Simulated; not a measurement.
The numbers below are computed, except where a source is named.
Pm II, 60 electrons, occupied as [Kr] 4d10 4f5 5s1 5p6 6s1 5f1 (not the ground configuration). Level of theory: scalar-relativistic Kohn-Sham, PBEsol, spin-polarised, spherical densities, point nucleus; open shells are filled with parallel spins first (spin-orbit coupling, left out, can overturn this in heavy ions) (a radial shooting solver on a logarithmic mesh with Libxc functionals).

X-ray form factor f0, the Fourier transform of the density (f0(0) = 60):

sin(theta)/lambda (1/angstrom)  f0 (electrons)
0.05                                    58.389
0.1                                     55.736
0.15                                    52.720
0.2                                     49.465
0.25                                    46.232
0.3                                     43.159
0.4                                     37.749
0.5                                     33.310
0.6                                     29.599
0.8                                     23.789
1                                       19.832
1.25                                    16.715
1.5                                     14.510
2                                       10.729

Run time: the calculation behind this took 0.3 s on one thread (processor not recorded).
